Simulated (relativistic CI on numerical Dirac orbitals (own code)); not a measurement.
## Fm4+: sensitivity of the levels to the model

Base calculation: Dirac-Coulomb-Breit CI, separate exchange-only KLI orbitals for each configuration, QED by a radiative potential, valence Slater integrals scaled by 0.85, P86 correlation energy added to each configuration.

CI space (outside the closed core [Xe] 4f14 5d10): 5f10.6s2.6p6, 5f9.6s2.6p6.6d, 5f9.6s2.6p6.7s, 5f12.6s2.6p4, 5f11.6s2.6p5, 5f9.6s2.6p6.7p, 5f9.6s2.6p6.8s, 5f9.6s2.6p6.7d, 5f9.6s2.6p6.6f, 5f8.6s2.6p6.7s2, 5f9.6s2.6p6.9s, 5f12.6p6. Levels of other configurations are missing.

Variants: (1) valence Slater integrals scaled by 0.75; (2) configuration mixing switched off. Shifts of the energy above 5f10.6s2.6p6 5I_8, in cm⁻¹, for the lowest level and the first level of each name with at least 55 % of one term (blank where a level changes its place among those of its configuration and J or its character, or is not in the variant):

| Level | Base | Δ(1) | Δ(2) |
| --- | --- | --- | --- |
| 5f10.6s2.6p6 5I_8 | 0.0 | 0.0 | 0.0 |
| 5f10.6s2.6p6 5I_7 | 12453.7 | +206.9 | +102.5 |
| 5f10.6s2.6p6 5G_6 | 24370.7 | -1134.8 | +562.6 |
| 5f10.6s2.6p6 5F_3 | 25783.7 | -1236.7 | +1079.2 |
| 5f10.6s2.6p6 3L_9 | 29508.3 | -1950.8 | +72.9 |
| 5f10.6s2.6p6 3M_10 | 34950.4 | -2488.2 | +75.8 |
| 5f10.6s2.6p6 5F_2 | 38175.5 | -1647.4 | +1272.2 |
| 5f10.6s2.6p6 3P_0 | 39455.9 | -2998.3 | +1125.6 |
| 5f10.6s2.6p6 3P_1 | 40991.5 | -1949.2 | +1012.0 |
| 5f10.6s2.6p6 5G_4 | 45025.2 | -1932.0 | +1198.4 |
| 5f10.6s2.6p6 5D_1 | 47050.0 | -2874.2 | +1364.4 |
| 5f10.6s2.6p6 3M_9 | 47494.9 | -2282.3 | +236.1 |

At this charge configurations can still be misplaced by up to about 7 % of their energy. Levels and lines within the n = 5 or 6 shells can be off by up to 10 % or somewhat more, and those that change n by about 2 %, since core polarisation is missing.

Ionisation energy from the two ground configurations alone: base 57.35 eV; valence Slater integrals scaled by 0.75 57.43 eV. The NIST ASD value (theoretical) is 55 eV. The gap of more than 2 % comes from missing correlation, or from a tabulated value that is itself an estimate.

LS names give the leading component of a level, which can be under half, so a name can repeat, a term be missing and a line seem to break the LS rules.

Run times: 3 timed runs behind this took 18 s of wall time each, on one thread (processor not recorded).
